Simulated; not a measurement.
`O[SiH](O)[SiH3]`. Total charge 0; spin multiplicity 1.

Cartesian coordinates in Å:
```
O -0.715 1.829 0.329
Si 0.028 0.622 -0.513
O -0.958 -0.078 -1.631
Si 0.688 -1.146 0.877
H -1.445 1.586 0.900
H 1.160 1.322 -1.172
H -1.248 0.462 -2.369
H -0.494 -1.689 1.604
H 1.670 -0.663 1.885
H 1.313 -2.245 0.092
```

Task: List the harmonic frequencies (cm⁻¹, unscaled) at PBE0-D4/def2-TZVP. (An estimate is asked.)

Result: Computed: 82, 144, 193, 252, 289, 358, 425, 509, 515, 749, 784, 834, 857, 897, 914, 932, 939, 952, 2207, 2210, 2222, 2228, 3904, 3915.

Task: Is this a minimum?

Result: Yes, all 24 modes are real.

Task: Give the ideal-gas thermochemistry at 298.15 K and 1 bar (rigid rotor, harmonic oscillator; point group C1, symmetry number 1).

Result: Zero-point energy 163.4 kJ/mol; H(298) − E = 185.2 kJ/mol; entropy 346.4 J/(mol·K), of which translation 165.5, rotation 111.0, vibration 69.9; G(298) − E = 81.9 kJ/mol. Modes under 100 cm⁻¹ are hindered rotations or soft bends, so the harmonic entropy is rough.

Task: Rotational constants (cm⁻¹)?

Result: 0.2056, 0.0954, 0.07305.

Wall-clock times of runs on this molecule (10 atoms): PBE0-D4/def2-TZVP relaxation, 7 s; PBE0-D4/def2-TZVP vibrational analysis, 72 s. They ran on one NVIDIA H100 GPU, with 2 threads of AMD EPYC 7R13. The hosts and some GPUs were shared with other jobs. The program was a development build.
